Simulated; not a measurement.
Results of a calculation; reference values are marked as such.
Exchange energies: the exact (Fock) value of the Kohn-Sham orbitals and density-functional approximations, as 100 (|E| - |E exact|)/|E exact|, negative where the magnitude is too small. Species: Rf3+ [Rn] 5f14 7s1; Pb4+ [Xe] 4f14 5d10; C4+ [He]. Code: a radial shooting solver on a logarithmic mesh with Libxc functionals. Model: non-relativistic Kohn-Sham, PBE, spin-polarised, spherical densities, point nucleus. Every spin shell is full or empty, so the densities are truly spherical. Functionals are evaluated on that one density, not self-consistently.

| functional | Rf3+ | Pb4+ | C4+ |
|---|---|---|---|
| exact (hartree) | -527.299 | -358.191 | -3.51491 |
| LDA | -3.35 | -3.80 | -14.09 |
| PBE | -0.31 | -0.37 | -1.78 |
| PBEsol | -1.59 | -1.81 | -6.09 |
| PW86 | -0.45 | -0.43 | +0.01 |
| WC | -0.54 | -0.65 | -3.77 |
| B86b | 0.00 | -0.03 | -0.82 |
| G96 | +0.50 | +0.44 | -0.17 |
| APBE | +0.21 | +0.21 | -0.21 |
| SCAN | 0.00 | +0.03 | +0.16 |
| r2SCAN | -0.23 | -0.20 | +0.16 |
| MS2 | -0.66 | -0.69 | +0.22 |

Cost: 3 timed runs behind this took 0.06 to 0.33 s of wall time each, on one thread (processor not recorded).
